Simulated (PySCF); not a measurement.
How methods differ on the ionisation energy of Es⁸¹⁺

Es⁸¹⁺ [Ar] (1S) → Es⁸²⁺ [Ne] 3s2 3p5 (2P), as a difference of total energies. Computed with PySCF 2.14 in an even-tempered Gaussian basis (16 s from 30 bohr⁻², ratio 2.5; 13 p from 39 bohr⁻², ratio 2.5; 4 d from 150 bohr⁻², ratio 2.7; 4 f from 230 bohr⁻², ratio 2.7), with the spin-free X2C one-electron Hamiltonian (Gaussian nucleus). Correlated levels: outer shells: 1s2 frozen; virtual orbitals above 40 to 60 times the deepest correlated orbital energy dropped. The calculations carry no spin-orbit coupling.

```
                method  ionisation energy (eV)
                   UHF                 12003.9
    MP2 (outer shells)                 12005.4
SCS-MP2 (outer shells)                 12005.2
   CCSD (outer shells)                 12005.4
CCSD(T) (outer shells)                 12005.4
```

A first-order spin-orbit estimate (lowest level to lowest level, LS coupling) adds -428.5 eV.

Breit and QED terms and the two-electron picture change are absent.

For comparison: 11570 ± 160 eV (theoretical estimate listed by NIST; NIST Atomic Spectra Database, ionization energies).
